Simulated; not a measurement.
Results of a calculation; reference values are marked as such.
The astatine anion At- inside a hard spherical wall (all orbitals vanish at R), configuration held at [Rn] and not refilled when levels cross. Level of theory: scalar-relativistic Kohn-Sham, PBE, spin-polarised, spherical densities, point nucleus (a radial shooting solver on a logarithmic mesh with Libxc functionals). Eigenvalues in eV for spin up, with the zero of energy where the potential of the charges vanishes at infinity; a dash marks a level that is unbound or too diffuse for the functional's potential to be trusted. A positive occupied level is held by the wall or, in an anion where self-interaction has pushed it up, behind a barrier. The pressure on the wall is -dE/dV.

| R (bohr) | E (hartree) | kinetic (hartree) | e(5p) | e(5d) | e(6s) | e(6p) | e(7s, empty) | e(6d, empty) | pressure (GPa) |
|---|---|---|---|---|---|---|---|---|---|
| 20 | -22868.0447 | 26144.330 | -109.42 | -32.222 | -12.195 | -0.042 | 2.295 | 2.909 | < 0.0001 |
| 8 | -22868.0332 | 26144.401 | -108.79 | -31.595 | -11.630 | 0.468 | 5.861 | 8.095 | 0.394 |
| 7 | -22868.0145 | 26144.504 | -108.17 | -30.985 | -11.103 | 0.964 | 7.637 | 9.620 | 1.44 |
| 5 | -22867.7816 | 26145.622 | -104.13 | -27.040 | -7.862 | 4.419 | 18.335 | 16.855 | 29.2 |
| 3 | -22863.9365 | 26161.040 | -82.507 | -6.782 | 12.077 | 30.304 | 90.721 | 58.767 | 1760 |
| 2.5 | -22858.0726 | 26183.193 | -65.223 | 9.420 | 33.726 | 58.705 | 161.00 | 99.385 | 7130 |
| 2 | -22839.7167 | 26248.330 | -30.602 | 44.697 | 92.239 | 132.32 | 321.63 | 193.50 | 37800 |

Run times: 7 timed runs behind this took 0.4 to 0.45 s of wall time each (median 0.42 s), on one thread (processor not recorded).
